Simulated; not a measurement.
Species: the chlorine ion Cl8+. Configuration: [He] 2s2 2p5. Calculated with a radial shooting solver on a logarithmic mesh with Libxc functionals: scalar-relativistic Kohn-Sham, r2SCAN, spin-polarised, spherical densities, finite nucleus; open shells are filled with parallel spins first; meta-GGA in the generalised Kohn-Sham scheme; Fermi nuclear charge, rms radius 3.3654 fm.

Normalised radial functions P(r) = r R(r), r in bohr:

r         1s down  2p down
0.00719    0.8851   0.0083
0.008711   1.0436   0.0120
0.01064    1.2317   0.0175
0.013      1.4433   0.0255
0.01575    1.6667   0.0364
0.01923    1.9161   0.0526
0.02349    2.1744   0.0755
0.02846    2.4190   0.1061
0.03477    2.6529   0.1498
0.04246    2.8427   0.2094
0.05145    2.9583   0.2853
0.06284    2.9826   0.3877
0.07614    2.8919   0.5112
0.093      2.6672   0.6670
0.1136     2.3162   0.8473
0.1376     1.8888   1.0362
0.1681     1.4012   1.2334
0.2053     0.9354   1.4058
0.2488     0.5644   1.5197
0.3039     0.2879   1.5543
0.3712     0.1222   1.4811
0.4497     0.0435   1.3075
0.5493     0.0114   1.0421
0.6656     0.0024   0.7499
0.8129     0.0003   0.4626
0.9929     0.0000   0.2399
1.203      0.0000   0.1048
1.469      0.0000   0.0345

1s down: eigenvalue -2973.8 eV, 0 radial nodes, <r> = 0.0908 bohr, 90 % of the charge inside 0.162 bohr. 2p down: eigenvalue -376.57 eV, 0 radial nodes, <r> = 0.388 bohr, 90 % of the charge inside 0.637 bohr.

Run time: the calculation behind this took 0.07 s on one thread (processor not recorded).
